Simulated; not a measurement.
# A correction line for wB97M-V/def2-TZVPP: vertical ionisation energy

The vertical ionisation energy (cation less neutral) in eV of 7 molecular compounds of W: x at wB97M-V/def2-TZVPP, y at CCSD(T)/def2-TZVPP. Shapes, held fixed at every level: PBE0-D4/def2-TZVP. Flexible molecules stand in one conformer, not always the lowest. Programs: an electronic-structure code.

| molecule | x (eV) | y (eV) |
| --- | --- | --- |
| CH6O4SW (SMILES C[O][W]([OH])([OH])([OH])=[S]) | 9.46 | 9.44 |
| CH4ClFO2SW (SMILES C[O][W]([OH])([F])(=[S])[Cl]) | 10.02 | 10.03 |
| W(OH)4Cl2 | 10.62 | 10.48 |
| W(OH)3Cl3 | 10.80 | 10.63 |
| W(OH)2Cl4 | 10.95 | ? |
| W(OH)3Cl2F | 11.02 | 10.79 |
| W(OH)5F | 11.40 | 11.34 |

**Question.** Fit y = c + s·x to the known rows and predict y for W(OH)2Cl4.

**Answer.** 
1. Means of the 6 rows: x = 10.5533, y = 10.452.
2. Σ(Δx)² = 2.4797, Σ(Δx·Δy) = 2.2869, so the slope is 2.2869/2.4797 = 0.92225.
3. Intercept: 10.452 − (0.92225) × 10.5533 = 0.719. The largest residual of the fit is 0.11.
4. W(OH)2Cl4: 0.719 + 0.92225 × 10.95 = 10.82 eV.

CCSD(T)/def2-TZVPP gives 10.69 eV, so the prediction is off by +0.13 eV, about the largest residual. Uncorrected, wB97M-V/def2-TZVPP misses W(OH)2Cl4 by +0.26 eV, and the other rows by 0.11 on average. The line removes about 50 % of this miss. Left out in turn, the other rows are missed by 0.09 eV on average, hardly better than no correction. Cations run unrestricted. For atoms past krypton def2 sets carry core potentials with scalar relativity. Outer-core shells of W are correlated, in sets that cover them unevenly.

Wall times with 9 to 13 atoms in the input: wB97M-V/def2-TZVPP single point (7 runs), 6 to 34 s each on 2 to 3 threads, plus one NVIDIA H100 GPU for 6 of the runs; CCSD(T)/def2-TZVPP single point (7 runs), 12 to 28 s each on one NVIDIA H100 GPU, with 2 to 3 threads. They ran on 2 to 3 threads of AMD EPYC 7R13 (where recorded), plus one NVIDIA H100 GPU for 13 of the runs. This isn't a like-for-like benchmark. Some hosts and some GPUs were shared, and the program was a development build.
